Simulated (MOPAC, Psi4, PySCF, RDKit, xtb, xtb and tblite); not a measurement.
Two geometries of SMILES COc1ccccc1-c1ccco1, relaxed at GFN2-xTB with one dihedral held; other torsions can differ between them too.

Structure A

```
23

C     -2.3555    -1.9076    -0.4370
O     -1.0531    -1.3623    -0.4465
C     -0.9915    -0.0716     0.0505
C     -0.7696     0.1098     1.4078
C     -0.6908     1.3805     1.9486
C     -0.8465     2.4853     1.1278
C     -1.0626     2.3153    -0.2245
C     -1.1337     1.0411    -0.7926
C     -1.3406     0.9086    -2.2231
C     -1.1768    -0.1462    -3.0868
C     -1.5036     0.3368    -4.3728
C     -1.8419     1.6447    -4.2069
O     -1.7445     2.0018    -2.9186
H     -2.2666    -2.9188    -0.8301
H     -2.7626    -1.9458     0.5797
H     -3.0350    -1.3266    -1.0704
H     -0.6559    -0.7640     2.0322
H     -0.5128     1.5063     3.0059
H     -0.7937     3.4808     1.5426
H     -1.1761     3.1734    -0.8693
H     -0.8464    -1.1311    -2.8320
H     -1.4872    -0.2134    -5.2913
H     -2.1592     2.3980    -4.9008
```

Structure B

```
23

C      2.2348    -1.9168    -0.7373
O      0.9652    -1.3830    -0.4186
C      0.9649    -0.1688     0.2335
C      0.3210     0.8853    -0.4034
C      0.2706     2.1417     0.1705
C      0.8790     2.3615     1.3952
C      1.4822     1.3123     2.0578
C      1.5115     0.0272     1.5124
C      2.0385    -1.0600     2.3219
C      1.7314    -2.3977     2.3577
C      2.4827    -2.9502     3.4186
C      3.1886    -1.9175     3.9546
O      2.9244    -0.7730     3.3067
H      2.0490    -2.9087    -1.1455
H      2.8869    -1.9975     0.1349
H      2.7298    -1.3001    -1.4965
H     -0.1254     0.6978    -1.3681
H     -0.2310     2.9482    -0.3429
H      0.8657     3.3443     1.8418
H      1.9245     1.4658     3.0306
H      1.0429    -2.9090     1.7170
H      2.4925    -3.9725     3.7369
H      3.8879    -1.8704     4.7658
```

### Question
Which is lower in energy at the level PBE0-D3(BJ)/def2-SVP // GFN2-xTB run with Psi4, and by how much?

### Answer
A is lower, by 7.20 kJ/mol (dihedral C1–O2–C3–C4: 90° in A, 120° in B).

E(B) − E(A) in kJ/mol at the other levels, on the same two geometries: GFN2-xTB (xtb and tblite) 2.40; MMFF94 // GFN2-xTB (RDKit) 12.42; PBE0/def2-SVP // GFN2-xTB (Psi4) 7.77; PBE/def2-SVP // GFN2-xTB (Psi4) 6.86; PBE-D3(BJ)/def2-SVP // GFN2-xTB (Psi4) 6.23; UFF // GFN2-xTB (RDKit) 3.19; AM1, restricted, heats of formation // GFN2-xTB (MOPAC) 3.94; PM3, restricted, heats of formation // GFN2-xTB (MOPAC) 1.36; GFN1-xTB // GFN2-xTB (xtb) 3.41; restricted B3LYP/6-31G*, spherical d, density fitting // GFN2-xTB (PySCF) 8.64; restricted B3LYP/3-21G, density fitting // GFN2-xTB (PySCF) 10.09; restricted LDA (SVWN5)/6-31G*, spherical d, density fitting // GFN2-xTB (PySCF) 5.34.
